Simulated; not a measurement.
`C=NB(F)F` + H₂O → `OB(F)F` + `C=N` at 298.15 K and 1 bar (formal hydrolysis of a B–N bond).

Program: an electronic-structure code. Geometries: PBE0-D4/def2-TZVP. ΔE: electronic, gas phase. CBS: MP2 limit from def2 TZ/QZ plus the TZ coupled-cluster correction, frozen cores. This one scheme is used for every species. Each species was taken in one conformer, which may not be the lowest.

| species | CCSD(T)/CBS energy (Eh) | H − E (kJ/mol) | S (J/(mol·K)) |
| --- | --- | --- | --- |
| `C=NB(F)F` | -318.45710 | 123.0 | 304.8 |
| H₂O | -76.37941 | 66.4 | 188.7 |
| `OB(F)F` | -300.33752 | 77.6 | 272.4 |
| `C=N` | -94.52360 | 115.3 | 227.0 |

H − E and S are ideal-gas, rigid-rotor, harmonic terms from PBE0-D4/def2-TZVP, for one conformer and one mirror image of each species. 1 Eh = 2625.50 kJ/mol, R = 8.31446 J/(mol·K).

By hand: ΔE, ΔH, ΔS and ΔG.

ΔE = (-300.33752) + (-94.52360) − (-318.45710) − (-76.37941) = -0.02461 Eh = -64.6 kJ/mol. Δ(H − E) = 77.6 + 115.3 − 123.0 − 66.4 = 3.5, so ΔH = -61.1 kJ/mol. ΔS = 272.4 + 227.0 − 304.8 − 188.7 = 5.9 J/(mol·K). ΔG = -61.1 − 298.15 × (5.9)/1000 = -62.9 kJ/mol.

By hand: the equilibrium constant, and the temperature at which ΔG would vanish if ΔH and ΔS stayed fixed.

log₁₀ K = −ΔG/(RT ln 10) = 11.0. ΔH and −TΔS have one sign here, so there is no such temperature.

The number of gas molecules stays the same, so ΔS is small and ΔH decides. A doubt of 5 kJ/mol in ΔE shifts log₁₀ K by 0.9 here. Other conformers and mirror images would add mixing entropy, several J/(mol·K) or more a flexible species. These are equilibria of isolated gas molecules and say nothing of rates. Largest T1 diagnostic: 0.013 (customary marks: 0.02 for closed shells, 0.045 for open ones).

ΔS is within the doubt of such terms, so its sign, and with it that verdict, could turn.

Wall-clock times of runs on species here (3 to 7 atoms): PBE0-D4/def2-TZVP relaxation (4 runs), 0.8 to 28 s each; PBE0-D4/def2-TZVP vibrational analysis (4 runs), 0.8 to 74 s each. They ran on 2 to 4 threads of Arm Neoverse V2 or Intel Xeon Platinum 8259CL (where recorded). Some hosts were shared, and the program was a development build.
